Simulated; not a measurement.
The numbers below are computed, except where a source is named.
Mc I, configuration [Rn] 5f14 6d10 7s1 7p4 (a chosen configuration; the ground configuration is not known).

Code: a radial shooting solver on a logarithmic mesh with Libxc functionals. Model: scalar-relativistic Kohn-Sham, B86b exchange with PBE correlation, spin-polarised, spherical densities, point nucleus; open shells are filled with parallel spins first (spin-orbit coupling, left out, can overturn this in heavy ions).

Energy parts (hartree):
total: -50660.0071
kinetic: 70746.8690
electron-nucleus: -138440.7994
Hartree: 17758.6621
exchange-correlation: -724.7388

Orbitals (lengths in bohr, moments of r in powers of bohr; <r^-3> diverges for s and p1/2; r(90%) holds 90 % of the orbital's charge):
[
 {"orbital": "1s up", "occ.": "1", "eigenvalue (hartree)": "-7688.626", "r(90%)": "0.0177", "<r>": "0.009175", "<r^-3>": "-"},
 {"orbital": "1s down", "occ.": "1", "eigenvalue (hartree)": "-7688.624", "r(90%)": "0.0177", "<r>": "0.009175", "<r^-3>": "-"},
 {"orbital": "2s up", "occ.": "1", "eigenvalue (hartree)": "-1588.651", "r(90%)": "0.0615", "<r>": "0.03870", "<r^-3>": "-"},
 {"orbital": "2s down", "occ.": "1", "eigenvalue (hartree)": "-1588.650", "r(90%)": "0.0615", "<r>": "0.03870", "<r^-3>": "-"},
 {"orbital": "2p up", "occ.": "3", "eigenvalue (hartree)": "-1154.295", "r(90%)": "0.0662", "<r>": "0.04013", "<r^-3>": "132900"},
 {"orbital": "2p down", "occ.": "3", "eigenvalue (hartree)": "-1154.295", "r(90%)": "0.0662", "<r>": "0.04013", "<r^-3>": "132900"},
 {"orbital": "3s up", "occ.": "1", "eigenvalue (hartree)": "-428.4102", "r(90%)": "0.150", "<r>": "0.1017", "<r^-3>": "-"},
 {"orbital": "3s down", "occ.": "1", "eigenvalue (hartree)": "-428.4093", "r(90%)": "0.150", "<r>": "0.1017", "<r^-3>": "-"},
 {"orbital": "3p up", "occ.": "3", "eigenvalue (hartree)": "-313.3392", "r(90%)": "0.170", "<r>": "0.1132", "<r^-3>": "35440"},
 {"orbital": "3p down", "occ.": "3", "eigenvalue (hartree)": "-313.3383", "r(90%)": "0.170", "<r>": "0.1132", "<r^-3>": "35440"},
 {"orbital": "3d up", "occ.": "5", "eigenvalue (hartree)": "-250.2918", "r(90%)": "0.162", "<r>": "0.1048", "<r^-3>": "2962"},
 {"orbital": "3d down", "occ.": "5", "eigenvalue (hartree)": "-250.2909", "r(90%)": "0.162", "<r>": "0.1048", "<r^-3>": "2962"},
 {"orbital": "4s up", "occ.": "1", "eigenvalue (hartree)": "-124.2938", "r(90%)": "0.311", "<r>": "0.2171", "<r^-3>": "-"},
 {"orbital": "4s down", "occ.": "1", "eigenvalue (hartree)": "-124.2926", "r(90%)": "0.311", "<r>": "0.2171", "<r^-3>": "-"},
 {"orbital": "4p up", "occ.": "3", "eigenvalue (hartree)": "-87.25961", "r(90%)": "0.357", "<r>": "0.2479", "<r^-3>": "10410"},
 {"orbital": "4p down", "occ.": "3", "eigenvalue (hartree)": "-87.25825", "r(90%)": "0.357", "<r>": "0.2479", "<r^-3>": "10410"},
 {"orbital": "4d up", "occ.": "5", "eigenvalue (hartree)": "-63.30473", "r(90%)": "0.377", "<r>": "0.2563", "<r^-3>": "823.6"},
 {"orbital": "4d down", "occ.": "5", "eigenvalue (hartree)": "-63.30328", "r(90%)": "0.377", "<r>": "0.2563", "<r^-3>": "823.6"},
 {"orbital": "4f up", "occ.": "7", "eigenvalue (hartree)": "-41.57912", "r(90%)": "0.368", "<r>": "0.2425", "<r^-3>": "193.3"},
 {"orbital": "4f down", "occ.": "7", "eigenvalue (hartree)": "-41.57775", "r(90%)": "0.368", "<r>": "0.2425", "<r^-3>": "193.3"},
 {"orbital": "5s up", "occ.": "1", "eigenvalue (hartree)": "-33.36724", "r(90%)": "0.599", "<r>": "0.4267", "<r^-3>": "-"},
 {"orbital": "5s down", "occ.": "1", "eigenvalue (hartree)": "-33.36520", "r(90%)": "0.599", "<r>": "0.4267", "<r^-3>": "-"},
 {"orbital": "5p up", "occ.": "3", "eigenvalue (hartree)": "-21.00642", "r(90%)": "0.707", "<r>": "0.5006", "<r^-3>": "3035"},
 {"orbital": "5p down", "occ.": "3", "eigenvalue (hartree)": "-21.00431", "r(90%)": "0.707", "<r>": "0.5005", "<r^-3>": "3036"},
 {"orbital": "5d up", "occ.": "5", "eigenvalue (hartree)": "-12.18962", "r(90%)": "0.808", "<r>": "0.5624", "<r^-3>": "214.2"},
 {"orbital": "5d down", "occ.": "5", "eigenvalue (hartree)": "-12.18681", "r(90%)": "0.808", "<r>": "0.5624", "<r^-3>": "214.3"},
 {"orbital": "6s up", "occ.": "1", "eigenvalue (hartree)": "-6.67351", "r(90%)": "1.20", "<r>": "0.8557", "<r^-3>": "-"},
 {"orbital": "6s down", "occ.": "1", "eigenvalue (hartree)": "-6.66855", "r(90%)": "1.20", "<r>": "0.8556", "<r^-3>": "-"},
 {"orbital": "5f up", "occ.": "7", "eigenvalue (hartree)": "-4.18723", "r(90%)": "0.981", "<r>": "0.6560", "<r^-3>": "38.13"},
 {"orbital": "5f down", "occ.": "7", "eigenvalue (hartree)": "-4.18363", "r(90%)": "0.980", "<r>": "0.6558", "<r^-3>": "38.14"},
 {"orbital": "6p up", "occ.": "3", "eigenvalue (hartree)": "-3.23222", "r(90%)": "1.53", "<r>": "1.077", "<r^-3>": "652.6"},
 {"orbital": "6p down", "occ.": "3", "eigenvalue (hartree)": "-3.22480", "r(90%)": "1.52", "<r>": "1.075", "<r^-3>": "654.6"},
 {"orbital": "6d up", "occ.": "5", "eigenvalue (hartree)": "-0.87595", "r(90%)": "2.16", "<r>": "1.466", "<r^-3>": "29.77"},
 {"orbital": "6d down", "occ.": "5", "eigenvalue (hartree)": "-0.85143", "r(90%)": "2.13", "<r>": "1.450", "<r^-3>": "30.54"},
 {"orbital": "7s up", "occ.": "1", "eigenvalue (hartree)": "-0.76884", "r(90%)": "2.90", "<r>": "2.017", "<r^-3>": "-"},
 {"orbital": "7s down", "occ.": "0", "eigenvalue (hartree)": "-0.71734", "r(90%)": "2.88", "<r>": "2.004", "<r^-3>": "-"},
 {"orbital": "7p up", "occ.": "3", "eigenvalue (hartree)": "-0.20478", "r(90%)": "4.60", "<r>": "3.095", "<r^-3>": "60.21"},
 {"orbital": "7p down", "occ.": "1", "eigenvalue (hartree)": "-0.15173", "r(90%)": "4.88", "<r>": "3.225", "<r^-3>": "55.72"}
]

The highest occupied level is 7p down at -4.129 eV. The configuration is held as typed, so some empty levels lie below it. Spin moment in Bohr magnetons: 3. The density falls to 0.001 e/bohr^3 at r = 4.98 bohr. Summed over all electrons, <r^2> = 98.17 bohr^2, which gives a Langevin (diamagnetic) susceptibility term of -77.8 x 10^-6 cm^3/mol.

The calculation behind this took 0.7 s of wall time on one thread (processor not recorded).
